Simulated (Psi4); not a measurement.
The aim was a calculation of H2O4W, charge +1, doublet, geometry from GFN2-xTB (such geometries of metal compounds can be far from the true shape) (the multiplicity is a formal guess) (core potentials on W) with Psi4 1.11 with WB97X/def2-SV(P).

Psi4 was given this input:
```
memory 2 GB

molecule {
1 2
W     0.02692028    0.00009968    0.00389388
O     1.17941010    0.80068173   -1.00729872
O     0.85142088   -0.79316211    1.30104822
O    -0.83716365   -1.25043324   -0.98233759
H    -1.21037966   -1.96927897   -1.53170850
O    -1.09025195    1.24329653    0.70354659
H    -1.32370831    1.56529082    0.89270249
}

set basis def2-sv(p)
set reference uks

energy('wb97x')
print_variables()
```

The log (banner, timings and long lists left out):

```
   => Loading Basis Set <=

    Name: DEF2-SV(P)
    Role: ORBITAL
    Keyword: BASIS

    !!!  WARNING: ECP capability is in beta. Please check occupations closely.  !!!

         ---------------------------------------------------------
                                   SCF
               by Justin Turney, Rob Parrish, Andy Simmonett
                          and Daniel G. A. Smith
                              UKS Reference
         ---------------------------------------------------------

  ==> Geometry <==

    Molecular point group: c1
    Full point group: C1

    Geometry (in Angstrom), charge = 1, multiplicity = 2:

       Center              X                  Y                   Z               Mass
    ------------   -----------------  -----------------  -----------------  -----------------
         W            0.010707939863     0.001630763362     0.002647465854   183.950930920000
         O            1.163197759863     0.802212813362    -1.008545134146    15.994914619570
         O            0.835208539863    -0.791631026638     1.299801805854    15.994914619570
         O           -0.853375990137    -1.248902156638    -0.983584004146    15.994914619570
         H           -1.226592000137    -1.967747886638    -1.532954914146     1.007825032230
         O           -1.106464290137     1.244827613362     0.702300175854    15.994914619570
         H           -1.339920650137     1.566821903362     0.891456075854     1.007825032230

  Running in c1 symmetry.

  Rotational constants: A =      0.12847  B =      0.11530  C =      0.11250 [cm^-1]
  Rotational constants: A =   3851.51789  B =   3456.62751  C =   3372.79510 [MHz]
  Nuclear repulsion =  231.489841953607566

  Charge       = 1
  Multiplicity = 2
  Electrons    = 47
  Nalpha       = 24
  Nbeta        = 23

  ==> Algorithm <==

  SCF Algorithm Type is DF.
  DIIS enabled.
  MOM disabled.
  Fractional occupation disabled.
  Guess Type is SAD.
  Energy threshold   = 1.00e-06
  Density threshold  = 1.00e-06
  Integral threshold = 1.00e-12

  ==> Primary Basis <==

  Basis Set: DEF2-SV(P)
    Blend: DEF2-SV(P)
    Number of shells: 39
    Number of basis functions: 85
    Number of Cartesian functions: 91
    Spherical Harmonics?: true
    Max angular momentum: 2

  Core potential: DEF2-SV(P)
    Number of shells: 4
    Number of ECP primitives: 10
    Number of ECP core electrons: 60
    Max angular momentum: 3

  ==> DFT Potential <==

   => LibXC <=

    Version 7.1.2
[...]
      Ntotal   =   46.9999657848 ; deviation = -3.422e-05

   @Spin Contamination Metric:   7.994755783E-02
   @S^2 Expected:                7.500000000E-01
   @S^2 Observed:                8.299475578E-01
   @S   Expected:                5.000000000E-01
   @S   Observed:                5.000000000E-01

    Orbital Energies [Eh]
    ---------------------

    Alpha Occupied:

[...]
    Alpha Virtual:

[...]
      85A    575.724447

    Beta Occupied:

[...]
    Beta Virtual:

[...]
    Final Occupation by Irrep:
              A
    DOCC [    23 ]
    SOCC [     1 ]
    NA   [    24 ]
    NB   [    23 ]

  @DF-UKS Final Energy:  -367.31107025728255

   => Energetics <=

    Nuclear Repulsion Energy =            231.4898419536075664
    One-Electron Energy =                -972.3550489454005401
    Two-Electron Energy =                 403.5449520087614133
    DFT Exchange-Correlation Energy =     -29.9908152742509699
    Empirical Dispersion Energy =           0.0000000000000000
    VV10 Nonlocal Energy =                  0.0000000000000000
    Total Energy =                       -367.3110702572825517

  UHF NO Occupations:
  HONO-2 :   22  A 1.9985256
  HONO-1 :   23  A 1.9632526
  HONO-0 :   24  A 1.0000000
  LUNO+0 :   25  A 0.0367474
  LUNO+1 :   26  A 0.0014744
  LUNO+2 :   27  A 0.0009121
  LUNO+3 :   28  A 0.0005806

Computation Completed

Properties will be evaluated at   0.000000,   0.000000,   0.000000 [a0]

Properties computed using the SCF density matrix

 Multipole Moments:

 ------------------------------------------------------------------------------------
     Multipole            Electronic (a.u.)      Nuclear  (a.u.)        Total (a.u.)
 ------------------------------------------------------------------------------------

 L = 1.  Multiply by 2.5417464519 to convert [e a0] to [Debye]
 Dipole X            :          3.1512406           -3.9836813           -0.8324406
 Dipole Y            :          0.0791264           -0.6161213           -0.5369949
 Dipole Z            :          0.5025980           -0.9914478           -0.4888498
 Magnitude           :                                                    1.1046696

 ------------------------------------------------------------------------------------

  Variable Map:
  ----------------------------------------------------------------------------
[...]
  Array Variable Map:
  ----------------------------------------------------------------------------
[...]
[...]
```

Task: Diagnose this run.

Result: Atom 7 was placed far too close to atom 6. The run ends without an error, but with the wrong result: -367.31107 Eh against -368.59637 Eh for the correct input (806.5 kcal/mol). Signs: nuclear repulsion 231.49 Eh in place of 225.07 Eh. Mend: move it back to a bonding distance.
```diff
-H    -1.32370831    1.56529082    0.89270249
+  H    -1.60904386    1.95883939    1.12389304
 }
```
